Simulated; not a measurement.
Cm+, configuration [Hg] 5f7 6p5.75 7s2 6f0.25 (fractional occupations, a model configuration). All-electron calculation, Dirac Kohn-Sham, exchange-only B88, spin-unpolarised, spherical densities, finite nucleus; open shells are shared between the two j in proportion to 2j + 1; Fermi nuclear charge, rms radius 5.8153 fm. Program: a radial shooting solver on a logarithmic mesh with Libxc functionals. Some entries of the table are withheld. Estimate them.

orbital,occ.,eigenvalue (Ry),<1/r> (bohr^-1)
1s1/2,2,-9435.824,132.4
2s1/2,2,-1792.166,33.81
2p1/2,2,-1733.030,(1)
2p3/2,4,-1384.635,(2)
3s1/2,2,(3),12.25
3p1/2,2,-431.7579,(4)
3p3/2,4,-350.5905,(5)
3d3/2,4,-306.8455,9.451
3d5/2,6,-290.7829,8.947
4s1/2,2,-120.5434,5.256
4p1/2,2,-107.8911,5.150
4p3/2,4,-86.27498,4.251
4d3/2,4,-66.10353,4.075
4d5/2,6,-62.18653,3.898
4f5/2,6,-35.62360,3.647
4f7/2,8,-34.56602,3.580
5s1/2,2,-27.95259,2.365
5p1/2,2,-22.85912,2.254
5p3/2,4,-17.46991,1.915
5d3/2,4,-9.97515,1.696
5d5/2,6,-9.17017,1.627
6s1/2,2,-4.73071,0.9976
6p1/2,1.91667,-3.21439,0.8877
6p3/2,3.83333,-2.32761,0.7431
5f5/2,3,(6),1.112
5f7/2,4,(7),1.081
7s1/2,2,-0.80345,0.3667
6f5/2,0.107143,-0.11676,0.1064
6f7/2,0.142857,-0.11653,0.1060

Answer. 
(1) 2p1/2 <1/r> (bohr^-1): 33.83
(2) 2p3/2 <1/r> (bohr^-1): 23.95
(3) 3s1/2 eigenvalue (Ry): -459.2407
(4) 3p1/2 <1/r> (bohr^-1): 12.17
(5) 3p3/2 <1/r> (bohr^-1): 9.547
(6) 5f5/2 eigenvalue (Ry): -1.18559
(7) 5f7/2 eigenvalue (Ry): -1.08179

Cost: the calculation behind this took 0.22 s (wall time) on one thread (processor not recorded).
